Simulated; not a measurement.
Relaxation of BH2(OH) (start shape: trigonal planar). Method: frozen-core CCSD(T)/def2-TZVP, restricted as run.

Input:
```yaml
crystal:
  periodic: [false, false, false]
  atoms:
    - { symbol: B, position_ang: [0.2204, 0.3818, 0.1758] }
    - { symbol: H, position_ang: [1.3359, 0.3818, 0.1758] }
    - { symbol: H, position_ang: [-0.3373, 1.3478, 0.1758] }
    - { symbol: O, position_ang: [-0.507, -0.8782, 0.1758] }
    - { symbol: H, position_ang: [-0.712, -1.2332, -0.7033] }
basis:
  gaussian: { orbitals: def2-TZVP }
correlation:
  method: ccsd_t
scf:
  omitted_lower_state_checks: [cluster_reference, increment]
magnetization:
  spin_polarized: false
relax:
  f_tol: 0.004
  max_steps: 150
  escape_saddle: false
```

Output:

```
[...]
cycle   5  -9.81923382 eV  change   -8.5e-4 eV  update   1.6e-3  0.07 s
cycle   6  -9.81919817 eV  change    3.6e-5 eV  update   3.4e-4  0.07 s
cycle   7  -9.81904908 eV  change    1.5e-4 eV  update   8.6e-5  0.09 s
cycle   8  -9.81905417 eV  change   -5.1e-6 eV  update   2.5e-5  0.09 s
cycle   9  -9.81905193 eV  change    2.2e-6 eV  update   6.5e-6  0.07 s
perturbative tasks: 0 of 660
perturbative tasks: 33 of 660
perturbative tasks: 66 of 660
perturbative tasks: 99 of 660
perturbative tasks: 132 of 660
perturbative tasks: 165 of 660
perturbative tasks: 198 of 660
perturbative tasks: 231 of 660
perturbative tasks: 264 of 660
perturbative tasks: 297 of 660
perturbative tasks: 330 of 660
perturbative tasks: 363 of 660
perturbative tasks: 396 of 660
perturbative tasks: 429 of 660
perturbative tasks: 462 of 660
perturbative tasks: 495 of 660
perturbative tasks: 528 of 660
perturbative tasks: 561 of 660
perturbative tasks: 594 of 660
perturbative tasks: 627 of 660
perturbative correction -0.31360400 eV, -0.0115247343 hartree
the calculation of the forces begins
relax step  13: F+E_penalty+E_count = -2768.56758222 eV  Δ(F+E_penalty+E_count) = -2.213e-4 eV  max|allowed force component| = 3.231e-2 eV/Å  Δτ_max = 0.0041 Å  (30 SCF iters, accepted)
these checks for a lower state are left out or cut short: starts, cluster_reference, orbital_swaps, neighbouring_geometries, increment
integrals: 0.06 GiB planned
597 factors; integrals over basis functions are off by at most 6.7e-4 eV
mean field: 0.11 GiB planned
mean field -2758.43451232 eV, -101.3705985937 hartree, gradient 2.8e-6 eV, S^2 0.000000; 0 other end points of the search recorded, 0 dependent functions left out
2 core orbitals not correlated
reference -2758.43451232 eV, -101.3705985937 hartree; 6, 6 occupied and 72, 72 virtual orbitals, 597 factors
densities: 0.27 GiB planned
second order -9.32239907 eV of doubles, -0.00000000 eV of singles
coupled cluster: 0.19 GiB planned
cycle   1  -9.52393672 eV  change   -2.0e-1 eV  update   6.8e-2  0.09 s
cycle   2  -9.76833761 eV  change   -2.4e-1 eV  update   2.0e-2  0.07 s
cycle   3  -9.82737056 eV  change   -5.9e-2 eV  update   1.2e-2  0.07 s
cycle   4  -9.81879988 eV  change    8.6e-3 eV  update   3.5e-3  0.07 s
cycle   5  -9.81965042 eV  change   -8.5e-4 eV  update   1.6e-3  0.07 s
cycle   6  -9.81961477 eV  change    3.6e-5 eV  update   3.4e-4  0.08 s
cycle   7  -9.81946568 eV  change    1.5e-4 eV  update   8.6e-5  0.08 s
cycle   8  -9.81947054 eV  change   -4.9e-6 eV  update   2.5e-5  0.08 s
cycle   9  -9.81946838 eV  change    2.2e-6 eV  update   6.5e-6  0.07 s
perturbative tasks: 0 of 660
perturbative tasks: 33 of 660
perturbative tasks: 66 of 660
perturbative tasks: 99 of 660
perturbative tasks: 132 of 660
perturbative tasks: 165 of 660
perturbative tasks: 198 of 660
perturbative tasks: 231 of 660
perturbative tasks: 264 of 660
perturbative tasks: 297 of 660
perturbative tasks: 330 of 660
perturbative tasks: 363 of 660
perturbative tasks: 396 of 660
perturbative tasks: 429 of 660
perturbative tasks: 462 of 660
perturbative tasks: 495 of 660
perturbative tasks: 528 of 660
perturbative tasks: 561 of 660
perturbative tasks: 594 of 660
perturbative tasks: 627 of 660
perturbative correction -0.31365015 eV, -0.0115264305 hartree
the calculation of the forces begins
relax step  14: F+E_penalty+E_count = -2768.56763085 eV  Δ(F+E_penalty+E_count) = -4.862e-5 eV  max|allowed force component| = 9.217e-3 eV/Å  Δτ_max = 0.0032 Å  (27 SCF iters, accepted)
these checks for a lower state are left out or cut short: starts, cluster_reference, orbital_swaps, neighbouring_geometries, increment
integrals: 0.06 GiB planned
597 factors; integrals over basis functions are off by at most 6.7e-4 eV
mean field: 0.11 GiB planned
mean field -2758.43470905 eV, -101.3706058233 hartree, gradient 7.9e-6 eV, S^2 0.000000; 0 other end points of the search recorded, 0 dependent functions left out
2 core orbitals not correlated
reference -2758.43470905 eV, -101.3706058233 hartree; 6, 6 occupied and 72, 72 virtual orbitals, 597 factors
densities: 0.27 GiB planned
second order -9.32220068 eV of doubles, -0.00000000 eV of singles
coupled cluster: 0.19 GiB planned
cycle   1  -9.52375832 eV  change   -2.0e-1 eV  update   6.8e-2  0.14 s
cycle   2  -9.76814908 eV  change   -2.4e-1 eV  update   2.0e-2  0.08 s
cycle   3  -9.82719285 eV  change   -5.9e-2 eV  update   1.2e-2  0.08 s
cycle   4  -9.81862202 eV  change    8.6e-3 eV  update   3.5e-3  0.08 s
cycle   5  -9.81947238 eV  change   -8.5e-4 eV  update   1.6e-3  0.08 s
cycle   6  -9.81943673 eV  change    3.6e-5 eV  update   3.4e-4  0.07 s
cycle   7  -9.81928744 eV  change    1.5e-4 eV  update   8.6e-5  0.07 s
cycle   8  -9.81929260 eV  change   -5.2e-6 eV  update   2.5e-5  0.07 s
cycle   9  -9.81929040 eV  change    2.2e-6 eV  update   6.5e-6  0.07 s
perturbative tasks: 0 of 660
perturbative tasks: 33 of 660
perturbative tasks: 66 of 660
perturbative tasks: 99 of 660
perturbative tasks: 132 of 660
perturbative tasks: 165 of 660
perturbative tasks: 198 of 660
perturbative tasks: 231 of 660
perturbative tasks: 264 of 660
perturbative tasks: 297 of 660
perturbative tasks: 330 of 660
perturbative tasks: 363 of 660
perturbative tasks: 396 of 660
perturbative tasks: 429 of 660
perturbative tasks: 462 of 660
perturbative tasks: 495 of 660
perturbative tasks: 528 of 660
perturbative tasks: 561 of 660
perturbative tasks: 594 of 660
perturbative tasks: 627 of 660
perturbative correction -0.31363850 eV, -0.0115260021 hartree
the calculation of the forces begins
relax step  15: F+E_penalty+E_count = -2768.56763795 eV  Δ(F+E_penalty+E_count) = -7.097e-6 eV  max|allowed force component| = 1.956e-4 eV/Å  Δτ_max = 0.0013 Å  (22 SCF iters, accepted)
these checks for a lower state are left out or cut short: cluster_reference, increment
integrals: 0.06 GiB planned
597 factors; integrals over basis functions are off by at most 6.7e-4 eV
mean field: 0.11 GiB planned
mean field evaluation 128: about -2757.7683 eV, gradient 2.1e1 eV
mean field -2758.43470905 eV, -101.3706058233 hartree, gradient 7.9e-6 eV, S^2 0.000000; 1 other end points of the search recorded, 0 dependent functions left out
2 core orbitals not correlated
reference -2758.43470905 eV, -101.3706058233 hartree; 6, 6 occupied and 72, 72 virtual orbitals, 597 factors
densities: 0.27 GiB planned
second order -9.32220068 eV of doubles, -0.00000000 eV of singles
coupled cluster: 0.19 GiB planned
cycle   1  -9.52375832 eV  change   -2.0e-1 eV  update   6.8e-2  0.09 s
cycle   2  -9.76814908 eV  change   -2.4e-1 eV  update   2.0e-2  0.08 s
cycle   3  -9.82719285 eV  change   -5.9e-2 eV  update   1.2e-2  0.08 s
cycle   4  -9.81862202 eV  change    8.6e-3 eV  update   3.5e-3  0.07 s
cycle   5  -9.81947236 eV  change   -8.5e-4 eV  update   1.6e-3  0.08 s
cycle   6  -9.81943671 eV  change    3.6e-5 eV  update   3.4e-4  0.08 s
cycle   7  -9.81928746 eV  change    1.5e-4 eV  update   8.6e-5  0.07 s
cycle   8  -9.81929261 eV  change   -5.2e-6 eV  update   2.5e-5  0.08 s
cycle   9  -9.81929038 eV  change    2.2e-6 eV  update   6.5e-6  0.07 s
perturbative tasks: 0 of 660
perturbative tasks: 33 of 660
perturbative tasks: 66 of 660
perturbative tasks: 99 of 660
perturbative tasks: 132 of 660
perturbative tasks: 165 of 660
perturbative tasks: 198 of 660
perturbative tasks: 231 of 660
perturbative tasks: 264 of 660
perturbative tasks: 297 of 660
perturbative tasks: 330 of 660
perturbative tasks: 363 of 660
perturbative tasks: 396 of 660
perturbative tasks: 429 of 660
perturbative tasks: 462 of 660
perturbative tasks: 495 of 660
perturbative tasks: 528 of 660
perturbative tasks: 561 of 660
perturbative tasks: 594 of 660
perturbative tasks: 627 of 660
perturbative correction -0.31363849 eV, -0.0115260020 hartree
the calculation of the forces begins
Total energy: -2768.56763792 eV, -101.7429840910 hartree
Atom 0 at     0.275839     0.301755     0.113095 Å, force     0.000196     0.000068     0.000022 eV/Å
Atom 1 at     1.417180     0.434468     0.439378 Å, force    -0.000171    -0.000043    -0.000040 eV/Å
Atom 2 at    -0.487041     1.223934     0.023404 Å, force     0.000053     0.000035     0.000034 eV/Å
Atom 3 at    -0.138250    -0.962287    -0.159734 Å, force    -0.000157     0.000121    -0.000011 eV/Å
Atom 4 at    -1.067729    -0.997870    -0.416243 Å, force     0.000079    -0.000182    -0.000006 eV/Å
Dipole moment:    -0.319061     0.030882    -0.082576 e Å
Checks for a lower state left out: cluster_reference, increment
```

Vibrations at the relaxed geometry, end of the output:

```
perturbative tasks: 363 of 660
perturbative tasks: 396 of 660
perturbative tasks: 429 of 660
perturbative tasks: 462 of 660
perturbative tasks: 495 of 660
perturbative tasks: 528 of 660
perturbative tasks: 561 of 660
perturbative tasks: 594 of 660
perturbative tasks: 627 of 660
perturbative correction -0.31365887 eV, -0.0115267509 hartree
the calculation of the forces begins
Total energy: -2768.56763308 eV, -101.7429839130 hartree
Atom 0 at     0.275840     0.301755     0.113095 Å, force     0.000185     0.000070     0.000059 eV/Å
Atom 1 at     1.417180     0.434468     0.439378 Å, force    -0.000170    -0.000043    -0.000052 eV/Å
Atom 2 at    -0.487041     1.223934     0.023404 Å, force     0.000060     0.000032     0.000020 eV/Å
Atom 3 at    -0.138250    -0.962287    -0.159734 Å, force    -0.000150     0.000126    -0.000025 eV/Å
Atom 4 at    -1.067729    -0.997870    -0.416243 Å, force     0.000075    -0.000184    -0.000003 eV/Å
Dipole moment:    -0.319061     0.030882    -0.082578 e Å
Vibrations: 778.27 897.04 1064.56 1186.70 1189.06 1382.31 2579.08 2682.85 3822.51 cm⁻¹, zero-point energy 0.965985 eV
Checks for a lower state left out: cluster_reference, increment
```

Outcome: the intended bonds are there, in a shape that is trigonal planar; minimum. Bonds are judged by distance (1.2 times the sum of covalent radii, 1.32 for bridging hydrogen, 1.5 where pieces are held stiffly; atoms across a flat four-ring of two O, N, S or halogen bridges, and doubly bridged s-block atoms, are not joined).
